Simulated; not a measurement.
The same carbene extrusion along the group F, Cl, Br, I.

Gas-phase electronic energies from the program, PBE0-D4/def2-TZVP geometries. CCSD(T)/CBS is the MP2 limit (def2-TZVPP, def2-QZVPP) plus CCSD(T) − MP2 in def2-TZVPP, frozen cores. This one scheme is used for every species. DFT in def2-TZVPP. Triplets are unrestricted, without spin–orbit coupling. Elements past krypton have def2 core potentials. For Br, I outer-core shells are correlated without core-valence functions, which leaves a few kJ/mol of doubt a bond. Scalar relativity is left out up to krypton. One conformer a species, not always the lowest.

| reaction | B2PLYP (kJ/mol) | r2SCAN-D4 (kJ/mol) | PBE0-D4 (kJ/mol) | CCSD(T)/CBS(def2) (kJ/mol) |
| --- | --- | --- | --- | --- |
| `F[SiH2]C[SiH3]` → `[CH2]` (triplet) + `F[SiH2][SiH3]` | 485 | 471 | 485 | 497 |
| `[SiH3]C[SiH2]Cl` → `[CH2]` (triplet) + `[SiH3][SiH2]Cl` | 477 | 463 | 477 | 489 |
| `[SiH3]C[SiH2]Br` → `[CH2]` (triplet) + `[SiH3][SiH2]Br` | 475 | 460 | 475 | 486 |
| `[SiH3]C[SiH2]I` → `[CH2]` (triplet) + `[SiH3][SiH2]I` | 471 | 456 | 471 | 482 |

Largest T1 diagnostic: 0.012, for `F[SiH2][SiH3]`.

Wall times of runs on species here (3 to 11 atoms): PBE0-D4/def2-TZVPP single point (9 runs), 0.5 to 5.5 s each; CCSD(T)/def2-TZVPP single point (9 runs), 1 s to 4.3 min each. They ran on 2 to 4 threads of various AMD EPYC and Arm Neoverse processors (where recorded). Some hosts were shared, and the program was a development build.
